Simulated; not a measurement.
Species: Mt. Configuration: [Rn] 5f14 6d5 7s2 7d2 (a chosen configuration; the ground configuration is not known). Calculated with a radial shooting solver on a logarithmic mesh with Libxc functionals: Dirac Kohn-Sham, PBEsol, spin-unpolarised, spherical densities, point nucleus; open shells fill j = l - 1/2 first.

Unscreened Slater integrals over Kohn-Sham orbitals (eV). Large and small components are both included. Empty in this configuration: 7p1/2.

F0(7d3/2,7d3/2): 3.4372
F2(7d3/2,7d3/2): 1.8397
F0(7d3/2,6d5/2): 4.4271
F2(7d3/2,6d5/2): 0.69492
G2(7d3/2,6d5/2): 0.14633
G4(7d3/2,6d5/2): 0.12095
F0(7d3/2,7s1/2): 4.3659
G2(7d3/2,7s1/2): 0.21426
F0(7d3/2,6d3/2): 4.4401
F2(7d3/2,6d3/2): 0.64255
G0(7d3/2,6d3/2): 0.11149
G2(7d3/2,6d3/2): 0.14149
F0(7d3/2,7p1/2): 4.3112
G1(7d3/2,7p1/2): 0.62037
F0(6d5/2,6d5/2): 13.205
F2(6d5/2,6d5/2): 7.0331
F4(6d5/2,6d5/2): 4.7033
F0(6d5/2,7s1/2): 11.223
G2(6d5/2,7s1/2): 4.2721
F0(6d5/2,6d3/2): 13.610
F2(6d5/2,6d3/2): 7.2300
G2(6d5/2,6d3/2): 7.1956
G4(6d5/2,6d3/2): 4.8186
F0(6d5/2,7p1/2): 9.8726
G3(6d5/2,7p1/2): 2.4147
F0(7s1/2,7s1/2): 10.144
F0(7s1/2,6d3/2): 11.431
G2(7s1/2,6d3/2): 3.8514
F0(7s1/2,7p1/2): 9.1798
G1(7s1/2,7p1/2): 6.0824
F0(6d3/2,6d3/2): 14.063
F2(6d3/2,6d3/2): 7.5002
F0(6d3/2,7p1/2): 10.006
G1(6d3/2,7p1/2): 2.9220
F0(7p1/2,7p1/2): 8.4814

The calculation behind this needed 0.35 s of wall time on one thread (processor not recorded).
